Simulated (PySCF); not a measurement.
**Ra: excitation energy**

Ra [Rn] 7s2 (1S) → Ra [Rn] 7p2 (3P), as a difference of total energies. All numbers are calculated (PySCF 2.14, the spin-free X2C one-electron Hamiltonian (Gaussian nucleus), in aug-cc-pVDZ-X2C (9s8p6d1f, 70 functions)). Correlated levels: valence: [Rn] frozen. The calculations carry no spin-orbit coupling.

| method | excitation energy (cm⁻¹) |
| --- | --- |
| UHF | 31101 |
| LDA | 37232 |
| PBE | 34495 |
| PBE0 | 34540 |
| r2SCAN | 31978 |
| PBEsol | 34753 |
| r2SCAN0 | 33476 |
| MN15 | 43284 |
| MP2 (valence) | 33310 |
| SCS-MP2 (valence) | 34392 |

Spin-orbit coupling is strong in these open shells (close to jj coupling). The scalar numbers leave it out and a first-order estimate fails, so it can dominate the gap to the real levels.
